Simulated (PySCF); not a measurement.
# Electron correlation in Po (polonium, neutral)

[Xe] 4f14 5d10 6s1 6p4 7s1, high-spin 5P determinant (an excited configuration). All numbers are calculated (PySCF 2.14, a scalar-relativistic core potential, in aug-cc-pwCVTZ-PP with ECP60MDF). Frozen: 5s2 5p6 5d10; 6 electrons correlated.

| level | correlation energy (mhartree) |
| --- | --- |
| CCSD | -117.61 |
| (T) | -45.32 |
| CCSD(T) | -162.93 |

Diagnostics: T1 = 0.046, D1 = 0.1390, largest double amplitude 0.804.

Spin-orbit coupling is strong in this species (close to jj coupling), so the high-spin LS determinant is a model state, not a physical level. The outer electron is Rydberg-like, and this basis confines it to a smaller radius and binds it less than a complete one would. T1 exceeds 0.03, a sign that the reference determinant is poor. A double-excitation amplitude exceeds 0.15, a sign of near-degeneracy.

Cost of the coupled-cluster step: roughly 21 core-seconds, for 6 correlated electrons.

Spin-orbit coupling is strong in this species, so the high-spin LS determinant is a model state.
